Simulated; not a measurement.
Effect of the nuclear size on the rutherfordium ion Rf+, [Rn] 5f14 6d1 7s2. Method: Dirac Kohn-Sham, PBE, spin-unpolarised, spherical densities, finite nucleus; open shells fill j = l - 1/2 first; Fermi nuclear charge, rms radius 5.95 fm; computed with a radial shooting solver on a logarithmic mesh with Libxc functionals. The rms radius is varied about that value; shifts are against it.

rms radius (fm),total energy shift (eV),density at nucleus (e/bohr^3),1s1/2 shift (meV),2s1/2 shift (meV),6s1/2 shift (meV),6p1/2 shift (meV),7s1/2 shift (meV),6d3/2 shift (meV),7p1/2 (empty) shift (meV)
5.0959,-323,1.936e+07,-120000,-23100,-85.9,-2.82,-7.29,5.31,1.80
5.7389,-81.9,1.768e+07,-30300,-5860,-21.8,-0.722,-1.84,1.35,0.455
5.9532,0,1.719e+07,0.000,0.000,0.000,0.000,0.000,0.000,0.000
6.4295,185,1.621e+07,68400,13200,49.0,1.64,4.15,-3.03,-1.02
6.62,259,1.585e+07,96100,18500,68.8,2.32,5.83,-4.26,-1.44

Slopes of the eigenvalues against <r^2> in GHz/fm^2, as finite differences over the two radii next to the reference (eigenvalue slopes, not the field-shift constants of lines): 1s1/2 2840000, 2s1/2 548000, 6s1/2 2040, 6p1/2 68.1, 7s1/2 173, 6d3/2 -126, 7p1/2 (empty) -42.6.

Cost: 5 timed runs behind this needed 0.25 s of wall time each, on one thread (processor not recorded).
